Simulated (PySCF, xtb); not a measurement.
C4H6F2, SMILES CC(=C(F)F)C.

GFN2-xTB (xtb) at its own geometry gives an orbital gap of 5.11 eV and a dipole moment of 3.29 D.

Geometry: PBE0-D3(BJ)/def2-SVP.

**Question.** What does M06-2X/def2-TZVP (PySCF) give? (Estimate from the structure and the level; the computed values follow.)

**Answer.** gap 9.90 eV (levels -8.12 and 1.78 eV), dipole 1.79 D.
